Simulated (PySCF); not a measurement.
**How methods differ on the ionisation energy of Mt¹⁰⁸⁺**

Mt¹⁰⁸⁺ 1s1 (2S) → Mt¹⁰⁹⁺ (bare nucleus), as a difference of total energies. All numbers are calculated (PySCF 2.14, the spin-free X2C one-electron Hamiltonian (Gaussian nucleus), in an uncontracted even-tempered set (15 s from 470 bohr⁻², ratio 2.2; 7 p from 710 bohr⁻², ratio 2.4; 4 d from 2100 bohr⁻², ratio 2.4; 3 f from 3200 bohr⁻², ratio 2.4; 3 g from 4800 bohr⁻², ratio 2.4)). The calculations carry no spin-orbit coupling.

```
method  ionisation energy (eV)
   UHF                200107.4
   LDA                199955.2
   PBE                200199.1
  PBE0                200176.1
r2SCAN                200171.5
revPBE                200227.3
 B3LYP                200173.3
```

For one electron Hartree-Fock is exact for this Hamiltonian up to the basis; QED and nuclear recoil make up the gap, and the density functionals add self-interaction.

For comparison: 199605 ± 15 eV (theoretical estimate listed by NIST; NIST Atomic Spectra Database, ionization energies).
